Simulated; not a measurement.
The numbers below are computed, except where a source is named.
Species: At7+. Configuration: [Xe] 4f14 5d10.

Level of theory: Dirac Kohn-Sham, PBE, spin-unpolarised, spherical densities, finite nucleus; Fermi nuclear charge, rms radius 5.5391 fm (a radial shooting solver on a logarithmic mesh with Libxc functionals).

Energy parts (Ry):
total: -45816.6333
kinetic: 54015.3920
electron-nucleus: -116010.2765
Hartree: 17004.0906
exchange-correlation: -825.8395

Orbitals (lengths in bohr, moments of r in powers of bohr; <r^-3> diverges for s and p1/2):
| orbital | occ. | eigenvalue (Ry) | <r^-3> | <r> |
|---|---|---|---|---|
| 1s1/2 | 2 | -7038.185 | - | 0.01529 |
| 2s1/2 | 2 | -1280.076 | - | 0.06359 |
| 2p1/2 | 2 | -1231.921 | - | 0.05196 |
| 2p3/2 | 4 | -1040.838 | 26570 | 0.06126 |
| 3s1/2 | 2 | -317.0962 | - | 0.1653 |
| 3p1/2 | 2 | -295.1289 | - | 0.1559 |
| 3p3/2 | 4 | -252.0532 | 6370 | 0.1728 |
| 3d3/2 | 4 | -216.0473 | 1123 | 0.1498 |
| 3d5/2 | 6 | -206.9878 | 901.5 | 0.1548 |
| 4s1/2 | 2 | -79.52766 | - | 0.3631 |
| 4p1/2 | 2 | -69.85846 | - | 0.3632 |
| 4p3/2 | 4 | -59.09786 | 1602 | 0.3982 |
| 4d3/2 | 4 | -43.36520 | 259.1 | 0.3998 |
| 4d5/2 | 6 | -41.35748 | 203.0 | 0.4108 |
| 4f5/2 | 6 | -20.85787 | 46.60 | 0.4145 |
| 4f7/2 | 8 | -20.37970 | 44.01 | 0.4203 |
| 5s1/2 | 2 | -19.92578 | - | 0.7877 |
| 5p1/2 | 2 | -16.45675 | - | 0.8312 |
| 5p3/2 | 4 | -14.24245 | 327.1 | 0.9133 |
| 5d3/2 | 4 | -9.23185 | 40.34 | 1.066 |
| 5d5/2 | 6 | -8.92470 | 31.24 | 1.095 |
| 6s1/2 | 0 | -6.92081 | - | 1.697 |
| 6p1/2 | 0 | -5.88603 | - | 1.855 |
| 6p3/2 | 0 | -5.42701 | 69.80 | 2.000 |

The highest occupied level is 5d5/2 at -121.43 eV. The electron density at the nucleus is 3.503e+06 e/bohr^3. The density falls to 0.001 e/bohr^3 at r = 2.58 bohr.

The run behind this needed 0.18 s of wall time on one thread (processor not recorded).
